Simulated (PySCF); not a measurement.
F₆Ga₂, neutral, multiplicity 1. Atoms are numbered in the order given.

```xyz
8

Ga     0.0000     0.0000     1.4740
Ga     0.0000     0.0000    -1.4740
F     -1.2246     0.0000     0.0000
F      0.0000    -1.5481     2.2489
F      0.0000     1.5481     2.2489
F      1.2246     0.0000     0.0000
F      0.0000    -1.5481    -2.2489
F      0.0000     1.5481    -2.2489
```
Charge 0, spin multiplicity 1.

The structure is a stationary point at B3LYP-D3(BJ)/def2-SVP. The isomer is the one that the SMILES or the coordinates give; other isomers of the formula were not compared.

All values below come from CAM-B3LYP/def2-TZVP in PySCF.

Atomic charges (e):

| atom | meta-Löwdin | Mulliken |
|---|---|---|
| Ga1 | ? | 0.98 |
| Ga2 | ? | 0.98 |
| F3 | ? | -0.31 |
| F4 | ? | -0.33 |
| F5 | ? | -0.33 |
| F6 | ? | -0.31 |
| F7 | ? | -0.33 |
| F8 | ? | -0.33 |

Task: Some entries are withheld; supply them. (Estimate from the structure and the level; the computed values follow.)

Result: 
- Ga1, meta-Löwdin: 1.38
- Ga2, meta-Löwdin: 1.38
- F3, meta-Löwdin: -0.44
- F4, meta-Löwdin: -0.47
- F5, meta-Löwdin: -0.47
- F6, meta-Löwdin: -0.44
- F7, meta-Löwdin: -0.47
- F8, meta-Löwdin: -0.47
